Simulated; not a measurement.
Es+, configuration [Rn] 5f11 7s1.

All-electron calculation, scalar-relativistic Kohn-Sham, BLYP, spin-unpolarised, spherical densities, point nucleus. Program: a radial shooting solver on a logarithmic mesh with Libxc functionals.

Energy parts (hartree):
part                       energy
total                 -33832.1772
kinetic                41335.5686
electron-nucleus      -87054.6111
Hartree                12428.5786
exchange-correlation    -541.7133

Orbitals (lengths in bohr, moments of r in powers of bohr; <r^-3> diverges for s and p1/2; r(max) is where P^2 peaks; r(90%) holds 90 % of the orbital's charge):
orbital  occ.  eigenvalue (hartree)    r(max)  <r^-3>  r(90%)   <1/r>
1s          2             -5122.625  0.007034       -  0.0227   142.0
2s          2             -985.9238   0.04287       -  0.0801   33.45
2p          6             -794.1524   0.03756   65440  0.0799   26.56
3s          2             -254.7618    0.1221       -   0.194   12.21
3p          6             -202.4946    0.1269   16350   0.207   10.31
3d         10             -162.6208    0.1042    1686   0.195   9.474
4s          2             -67.74049    0.2709       -   0.405   5.348
4p          6             -50.74699    0.2936    4468   0.446   4.593
4d         10             -35.56232    0.2961   425.9   0.472   4.144
4f         14             -20.10548    0.2536   97.98   0.476   3.805
5s          2             -15.66647    0.5523       -   0.813   2.469
5p          6             -10.23955    0.6187    1145   0.930   2.096
5d         10              -5.07021    0.6905   91.31    1.10   1.758
5f         11              -0.40632    0.8473   10.45    1.88   1.172
6s          2              -2.38059     1.161       -    1.82   1.041
6p          6              -1.14344     1.420   166.6    2.38  0.7916
7s          1              -0.35043     3.058       -    5.12  0.3528

The highest occupied level is 7s at -9.536 eV. For comparison, the ionisation energy in NIST's Atomic Spectra Database is 12.2 eV (semi-empirical). In exact Kohn-Sham theory the highest level is minus the ionisation energy, but local and semilocal functionals leave it too shallow, through self-interaction and a potential that decays too fast; potentials with the right tail come closer.

Beside tabulated values, note that spin-unpolarised runs miss the spin-polarisation part of the exchange energy of open shells, and scalar-relativistic runs lack spin-orbit coupling.

Cost: the calculation behind this took 0.22 s of wall time on one thread (processor not recorded).
